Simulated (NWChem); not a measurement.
```tsv
	SMILES	formula	geometry optimised at
A	C=CCC=C	C5H8	PBE0/def2-SVP
B	O=C=[N][AlH2]	CH2AlNO	PBE-D3(BJ)/def2-SVP
C	C[S][Mg][NH2]	CH5MgNS	B3LYP/6-31G* (spherical d)
D	CO[Si](C)(OC)OC	C4H12O3Si	B3LYP/6-31G* (spherical d)
```

Rank by dipole moment, lowest first, as NWChem gives it at TPSS/STO-3G. Flexible species stand in one conformer each, which need not be the lowest.

A (0.23 D), D (0.84 D), C (1.60 D), B (2.33 D)
